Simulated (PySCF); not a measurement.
Numbering as in the mapped SMILES `[CH3:1][c:2]1[cH:3][cH:4][cH:5][c:6]([F:7])[cH:8]1`. Hydrogens are named by the atom that carries them.

Geometry: PBE0-D3(BJ)/def2-SVP; GIAO shifts from PySCF 2.14, gas phase, non-relativistic, averaged over equivalent atoms.

At PBE0/cc-pVDZ (147 basis functions, 18 s wall time on 1 thread of an Arm Neoverse V1, shared host):
```tsv
atoms	δ (ppm)
C6	162.5
C2	140.7
C4	129.6
C3	123.1
C8	115.9
C5	112.4
C1	23.2
F7	-100.5
H(C4)	7.15
H(C3)	6.86
H(C8)	6.71
H(C5)	6.69
H(C1)	2.23
```

δ = σ(ref) − σ, references computed at the same level: TMS for ¹³C (196.75 ppm), ¹H (31.29 ppm); ¹⁹F (200.93 ppm) against CFCl3.

What do these become at KT2/pcSseg-1?

## Answers


```
atoms  δ at KT2/pcSseg-1  change
   C6              161.5    -1.0
   C2              134.8    -5.9
   C4              124.0    -5.6
   C3              118.9    -4.2
   C8              111.2    -4.7
   C5              107.9    -4.5
   C1               23.4    +0.2
   F7             -133.9   -33.4
H(C4)               7.00   -0.15
H(C3)               6.72   -0.14
H(C8)               6.67   -0.04
H(C5)               6.65   -0.04
H(C1)               2.33   +0.10
```

Shifts are taken against calculated references (same method and geometry level): TMS for ¹³C (σref 183.22) and ¹H (σref 31.18); CFCl3 for ¹⁹F (σref 138.57).

The largest change is at F7 (aryl fluorine). Cost: 171 basis functions, 25 s wall time on 1 thread of an Arm Neoverse V2, shared host. The order of the carbon signals is the same at both levels.

Unscaled 19F shifts against computed CFCl3 carry errors that often reach 10 to 50 ppm.
